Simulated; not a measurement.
Gas-phase electronic energies from the program, PBE0-D4/def2-TZVP geometries. CCSD(T)/CBS adds triple-zeta CCSD(T) − MP2 to the extrapolated MP2 energy (def2 sets, frozen cores). This one scheme is used for every species. One conformer a species, not always the lowest.

Reaction (formal exchange of groups at the Si–N bond): `C=N[SiH](N)[SiH3]` + `CCl` → `N[SiH]([SiH3])CCl` + `C=N`

`C=N[SiH](N)[SiH3]`:

Z-matrix (Å, degrees):
```
Si
N 1 1.752
Si 1 2.341 2 105.7
N 1 1.712 2 113.7 3 119.5
H 1 1.496 2 109.4 3 -121.4
C 2 1.258 1 123.7 3 113.0
H 3 1.488 1 110.7 2 -47.7
H 3 1.490 1 110.2 2 72.3
H 3 1.488 1 110.6 2 -168.0
H 4 1.008 1 120.0 2 77.5
H 4 1.007 1 120.3 2 -67.3
H 6 1.097 2 120.6 1 -178.5
H 6 1.103 2 124.1 1 1.6
```

`CCl`:

Cartesian coordinates in Å:
```
C 0.031 -0.055 0.132
Cl -0.350 0.611 -1.467
H -0.032 -1.139 0.081
H -0.688 0.331 0.850
H 1.038 0.252 0.405
```

`N[SiH]([SiH3])CCl`:

Z-matrix (Å, degrees):
```
Si
Si 1 2.345
C 1 1.894 2 108.5
N 1 1.716 2 109.4 3 -124.3
H 1 1.487 2 111.8 3 116.7
H 2 1.492 1 109.5 3 53.1
H 2 1.485 1 112.3 3 -67.6
H 2 1.489 1 109.6 3 171.3
Cl 3 1.789 1 108.3 2 57.0
H 3 1.091 1 112.5 2 -61.6
H 3 1.091 1 112.4 2 175.6
H 4 1.005 1 123.0 2 41.3
H 4 1.006 1 122.5 2 -157.6
```

`C=N`:

Cartesian coordinates in Å:
```
C -0.013 -0.120 0.371
N -0.299 -0.230 -0.852
H 0.589 0.687 0.804
H -0.384 -0.874 1.068
H 0.107 0.536 -1.392
```

```
            species  CCSD(T)/CBS(def2) energy (Eh)
`C=N[SiH](N)[SiH3]`                     -730.44219
              `CCl`                     -499.63220
`N[SiH]([SiH3])CCl`                    -1135.53242
              `C=N`                      -94.52360
```

Problem. Work out ΔE.

Solution. ΔE = (-1135.53242) + (-94.52360) − (-730.44219) − (-499.63220) = 0.01837 Eh = +48.2 kJ/mol.

Largest T1 diagnostic among the species: 0.013.

The D4 term adds −3.7 kJ/mol with B3LYP and −2.1 kJ/mol with PBE0; it sums over pairs of atoms, weighted by their polarisabilities, and B3LYP, whose exchange is more repulsive, gets the larger term. In def2-TZVPP, CCSD(T) changes the Hartree–Fock value by −14.7 kJ/mol (the triples alone add −1.2 kJ/mol) and MP2 changes it by −11.5 kJ/mol.

B3LYP here is the variant with VWN-RPA as its local correlation; programs differ in this.

Wall times of runs on species here (5 to 13 atoms): PBE0-D4/def2-TZVPP single point (4 runs), 0.8 to 4.2 s each on 2 to 4 threads; PBE0-D4/def2-TZVP vibrational analysis (2 runs), 11 to 16 s each on 2 threads; PBE0-D4/def2-TZVP relaxation (4 runs), 6.5 to 96 s each on 2 to 4 threads; CCSD(T)/def2-TZVPP single point (4 runs), 2.5 s to 4.3 min each on 2 to 4 threads. They ran on AMD EPYC 9R45 or Arm Neoverse V1 (where recorded). Some hosts were shared, so the times are rough. The program was a development build.
